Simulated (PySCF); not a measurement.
Choosing a molecule for a target property.

Each SMILES stands for a single optimised conformer of the isolated species, non-relativistic unless stated; the electronic structure was computed with PySCF and density fitting.

Dipoles, sizes and rotational constants follow the conformer. The torsions of the flexible species, by atom-mapped SMILES:
- `[CH3:1][CH2:2][C:3](=[O:4])[SiH2:5][CH2:6][Cl:7]`: C1–C2–C3–O4 0°, C2–C3–Si5–C6 180°, C3–Si5–C6–Cl7 180°
- `[F:1][C:2]([F:3])([F:4])[O:5][C@H:6]1[CH2:7][CH2:8][S:9]1`: F1–C2–O5–C6 180°, C2–O5–C6–C7 167°

The conformers of `S=C1CCCC1` aren't listed.

Problem. Wanted: electronic spatial extent ⟨r²⟩ about the centre of nuclear charge above 1100 bohr² (B3LYP/def2-SVPD) and static isotropic polarisability below 74 au (B3LYP/def2-SVPD), at GFN2-xTB geometries. Which candidate meets both?
A. `C=C1/C(=C\F)C[C@@H]1C#N`
B. `FC(F)(F)O[C@H]1CCS1`
C. `[SiH2](CCl)C(=O)CC`
D. `N#C[C@@H]1[C@H]2[C@H]3C[C@@H]1[C@@]23F`

Solution. B. Computed values:
| species | electronic spatial extent ⟨r²⟩ about the centre of nuclear charge | static isotropic polarisability |
| --- | --- | --- |
| N#C[C@@H]1[C@H]2[C@H]3C[C@@H]1[C@@]23F | 1000 bohr² | 75.0 au |
| C=C1/C(=C\F)C[C@@H]1C#N | 1266 bohr² | 86.8 au |
| FC(F)(F)O[C@H]1CCS1 | 1445 bohr² | 73.1 au |
| [SiH2](CCl)C(=O)CC | 1859 bohr² | 94.1 au |

Problem. Wanted: lowest singlet excitation below 5 eV (TDDFT B3LYP/def2-SVPD) and lowest triplet excitation (Tamm–Dancoff) below 4 eV (TDA B3LYP/def2-SVPD), at GFN2-xTB geometries. Which candidate meets both?
A. `S=C1CCCC1`
B. `C=C1/C(=C\F)C[C@@H]1C#N`
C. `N#C[C@@H]1[C@H]2[C@H]3C[C@@H]1[C@@]23F`
D. `FC(F)(F)O[C@H]1CCS1`

Solution. A. Computed values:
```
                               species  lowest singlet excitation  lowest triplet excitation (Tamm–Dancoff)
                             S=C1CCCC1                    2.44 eV                                   2.03 eV
                   FC(F)(F)O[C@H]1CCS1                    4.74 eV                                   4.27 eV
               C=C1/C(=C\F)C[C@@H]1C#N                    5.15 eV                                   2.95 eV
N#C[C@@H]1[C@H]2[C@H]3C[C@@H]1[C@@]23F                    6.81 eV                                   6.34 eV
```

Run times: 5 timed runs behind this (TDDFT B3LYP/def2-SVPD; inputs of 14 to 16 atoms) needed 37 to 87 s of wall time each (median 63 s), on one thread of various Arm Neoverse and Intel Xeon processors (where recorded). Some hosts were shared with other jobs.
